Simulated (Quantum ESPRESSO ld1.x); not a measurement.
The numbers below are computed, except where a source is named.
Question: The aim is neutral fermium in [Rn] 5f12 7s2. What will ld1.x (Quantum ESPRESSO 7.5) do with this input?

```
 &input
    zed=100.0,
    iswitch=1,
    rel=0,
    dft='PBESOL',
    config='[Rn] 5f12 7s2 7p4',
    prefix='ld1',
    max_out_wfc=37,
    file_charge='ld1.rho',
 /
```

Answer: Spurious. The string holds 104 electrons for Z = 100, so the species has charge -4 and is not the one meant. The equations of the added shell fail (the log warns of at least one error in the KS equations), so the printed solution is spurious even though the residual is small.

Output (excerpt):

```
     Program LD1 v.7.5 starts

     Message from routine scf:
     warning: at least one error in KS equations
     --------------------------- All-electron run ----------------------------

     atomic number is100.00
     dft =PBESOL   lsd =0 sic =0 latt =0  beta=0.20 tr2=1.0E-14
     Exchange-correlation= PBESOL
                           (   1   4  10   8   0   0   0)
     mesh =2027 r(mesh) =  99.76624 a.u. xmin = -7.00 dx = 0.00800
     1 Ry =  13.60569312 eV

     n l     nl                  e(Ry)          e(Ha)          e(eV)
     1 0     1S 1( 2.00)     -5422.1241     -2711.0620    -73771.7561
     2 0     2S 1( 2.00)        -0.0000        -0.0000        -0.0004
     2 1     2P 1( 6.00)        -0.0000        -0.0000        -0.0000
     3 0     3S 1( 2.00)       118.8896        59.4448      1617.5751
     3 1     3P 1( 6.00)       118.8896        59.4448      1617.5751
     4 0     4S 1( 2.00)       118.8896        59.4448      1617.5751
     4 1     4P 1( 6.00)       118.8896        59.4448      1617.5751
     3 2     3D 1(10.00)        -0.0113        -0.0057        -0.1543
     5 0     5S 1( 2.00)       118.8896        59.4448      1617.5751
     5 1     5P 1( 6.00)       118.8896        59.4448      1617.5751
     4 2     4D 1(10.00)        -0.0065        -0.0032        -0.0880
     6 0     6S 1( 2.00)       118.8896        59.4448      1617.5751
     5 2     5D 1(10.00)        -0.0064        -0.0032        -0.0872
     4 3     4F 1(14.00)        -0.0064        -0.0032        -0.0872
     6 1     6P 1( 6.00)       118.8896        59.4448      1617.5751
     5 3     5F 1(12.00)        -0.0064        -0.0032        -0.0872
     7 0     7S 1( 2.00)       118.8896        59.4448      1617.5751
     7 1     7P 1( 4.00)       118.8896        59.4448      1617.5751

     final scf error:  8.0E-15 reached in  16 iterations

     Etot =*************** Ry,*************** Ha,*************** eV

     Ekin =*************** Ry,*************** Ha,*************** eV
     Encl =*************** Ry,*************** Ha,*************** eV
     Eh   =*************** Ry,*************** Ha,*************** eV
     Exc  =*************** Ry,*************** Ha,*************** eV
```

Run on one thread of a shared host, so times are rough (Intel(R) Xeon(R) Processor @ 2.60GHz): 0.35 s of CPU time, 1.3 s wall, 16 iterations on 2027 mesh points, peak memory 30 MiB.
